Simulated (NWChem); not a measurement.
Species: AlPH6O; SMILES of its parts P.[OH][AlH2]

```xyz
9

Al    -0.6575     0.9590    -0.0034
H     -1.4370     0.9164     1.3938
H     -1.4266     0.8533    -1.3927
O      0.8927     1.7429    -0.0698
H      1.2737     2.0543     0.7609
P      0.1289    -1.5698    -0.0048
H      0.9379    -2.0729     1.0408
H      0.9383    -1.9909    -1.0840
H     -0.8134    -2.6239    -0.0432
```
Atoms are numbered in this order, from 1.

Computed with NWChem. The geometry was optimised at B3LYP/6-31G* (spherical d).

**Question.** Estimate the computed values for PBE0/def2-TZVPP. Quantities: highest occupied level (eV); orbital gap (eV); dipole (D).

**Answer.** The highest occupied level (eV) is -7.69 and the orbital gap (eV) is 7.29. The dipole (D) is 4.04.
